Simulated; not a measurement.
`[CH3][Sn]([CH3])([CH3])[Cl]` + CH₄ → `[CH3][Sn]([CH3])([CH3])[CH3]` + HCl  (formal exchange of groups at the Sn–Cl bond)

Computed with an electronic-structure code on PBE0-D4/def2-TZVP structures; ΔE is electronic, products minus reactants. CCSD(T)/CBS is the MP2 limit (def2-TZVPP, def2-QZVPP) plus CCSD(T) − MP2 in def2-TZVPP, frozen cores. This one scheme is used for every species. DFT in def2-TZVPP. def2 core potentials past Kr. For Sn outer-core shells are correlated without core-valence functions, which leaves a few kJ/mol of doubt a bond.

`[CH3][Sn]([CH3])([CH3])[Cl]`:

Cartesian coordinates in Å:
```
C 0.471 1.670 1.128
Sn -0.278 0.155 -0.173
C 1.090 -0.402 -1.712
C -1.129 -1.509 0.855
Cl -2.087 1.162 -1.303
H -0.315 1.981 1.816
H 1.320 1.292 1.700
H 0.790 2.531 0.540
H 0.605 -1.096 -2.399
H 1.971 -0.881 -1.281
H 1.400 0.486 -2.264
H -0.358 -2.048 1.407
H -1.592 -2.184 0.135
H -1.889 -1.158 1.552
```

CH₄:

Cartesian coordinates in Å:
```
C 0.000 0.000 0.000
H -0.070 1.012 0.397
H -0.457 -0.035 -0.988
H -0.520 -0.688 0.666
H 1.048 -0.289 -0.074
```

`[CH3][Sn]([CH3])([CH3])[CH3]`:

```xyz
17

C     0.938   -1.886   -0.418
Sn    0.000    0.000    0.000
C    -2.122   -0.280    0.180
C     0.408    1.372   -1.600
C     0.776    0.793    1.838
H     0.745   -2.593    0.390
H     0.549   -2.306   -1.347
H     2.017   -1.760   -0.519
H    -2.613    0.670    0.395
H    -2.345   -0.977    0.988
H    -2.532   -0.680   -0.748
H    -0.067    2.335   -1.406
H     0.024    0.981   -2.544
H     1.483    1.530   -1.701
H     1.854    0.941    1.763
H     0.309    1.753    2.065
H     0.576    0.107    2.663
```

HCl:

Z-matrix (Å, degrees):
```
Cl
H 1 1.279
```

Task: Is it downhill or uphill in electronic energy at CCSD(T)/CBS, and by how much? (Estimate.)

Result: The calculation gave: Uphill: ΔE = +1.41 eV.

Task: What do these levels give: PBE-D4, r2SCAN0-D4, PBE-QIDH, BLYP, CCSD(T)/def2-SVP, SCS-MP2/def2-QZVPP? (Best estimate.)

Result: The calculation gave: PBE-D4 1.43, r2SCAN0-D4 1.51, PBE-QIDH 1.45, BLYP 1.50, CCSD(T)/def2-SVP 1.43, SCS-MP2/def2-QZVPP 1.44 eV.

Largest T1 diagnostic among the species: 0.010.

Leaving LDA and LC-ωPBE aside and taking each functional with its dispersion term where it has one, the values, not all of them listed here, spread over 0.14 eV, from revPBE-D4 to B97M-V. LDA lies −0.08 eV from PBE without D4. From BLYP to BHLYP (50 % exact exchange), in def2-TZVPP and without D4, ΔE moves by +0.06 eV.

Wall-clock times of runs on species here (2 to 17 atoms): revPBE-D4/def2-TZVPP single point (4 runs), 0.2 to 10 s each on 2 threads, plus one NVIDIA H100 GPU for 2 of the runs; PBE0-D4/def2-TZVP vibrational analysis (3 runs), 1.5 s to 2.7 min each on 2 threads, plus one NVIDIA H100 GPU for one of the runs; CCSD(T)/def2-QZVPP single point (2 runs), 0.95 to 4.8 s each on 2 threads; MP2/def2-QZVPP single point (2 runs), 5.5 to 13 s each on one NVIDIA H100 GPU, with 2 threads. The processor was AMD EPYC 7R13 (where recorded). Some hosts and some GPUs were shared, and the program was a development build.
